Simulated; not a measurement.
Li19⁺ (the lowest singlet isomer of a short search). Total charge 1; singlet. Geometry PBE/def2-SVP, basis def2-TZVP.

Cartesian coordinates in Å:
```
Li 3.071 2.002 1.809
Li -3.337 -1.225 0.038
Li -0.242 2.163 -2.066
Li 2.816 2.597 -1.424
Li -1.411 0.840 0.269
Li -0.184 3.444 0.649
Li -1.432 -1.235 2.356
Li -3.337 2.181 -1.019
Li -0.749 -3.351 -2.263
Li -1.807 -0.362 -2.394
Li -3.076 1.589 2.227
Li 0.136 1.284 2.713
Li 2.028 -3.118 -0.735
Li 1.738 -1.344 1.827
Li 1.323 0.890 0.061
Li -0.500 -3.952 1.002
Li 3.765 -0.271 -0.345
Li -0.208 -1.574 -0.277
Li 1.405 -0.558 -2.427
```

```
run  HOMO (eV)  LUMO (eV)
  A      -5.65      -5.06
  B      -5.63      -4.94
  C      -6.06      -4.58
  D      -5.76      -4.89
  E      -5.87      -4.54
  F      -6.59      -3.70
```

B3LYP takes the VWN-RPA correlation. HSE06 is defined as in plane-wave codes, on full-range PBE exchange. The structure comes from a short search, and lower isomers may exist.

Q: The runs used B3LYP, CAM-B3LYP, HSE06, PBE, PBE0, r2SCAN. Estimate which is which.

A: A PBE (0 % exact exchange); B r2SCAN (0 % exact exchange); C PBE0 (25 % exact exchange); D HSE06 (range-separated); E B3LYP (20 % exact exchange); F CAM-B3LYP (range-separated). Exact exchange lowers occupied and raises empty levels; among semilocal functionals meta-GGAs tend to open the gap a little, and such runs are hard to tell apart. The gap grows from 0.59 eV (PBE) to 2.89 eV (CAM-B3LYP). The restricted singlet is unstable towards broken spin symmetry in Hartree–Fock (as tested in another run); at PBE/def2-TZVP, r2SCAN/def2-TZVP, PBE0/def2-TZVP, HSE06/def2-TZVP and others this wasn't settled.

Time and hardware: 6 timed runs behind this (inputs of 19 atoms) took 7 to 14 s of wall time each (median 9.8 s), on 4 threads of Arm Neoverse V2. Of these: PBE/def2-TZVP single point, 7 s; B3LYP/def2-TZVP single point, 9 s; PBE0/def2-TZVP single point, 11 s; CAM-B3LYP/def2-TZVP single point, 11 s; r2SCAN/def2-TZVP single point, 14 s. Launch command: `dft run in.yaml --threads 4 --pin off --events-out ev --progress --plain --max-ram 4787MiB`. Each time covers all that its run computed. The hosts were shared, and the program was a development build.
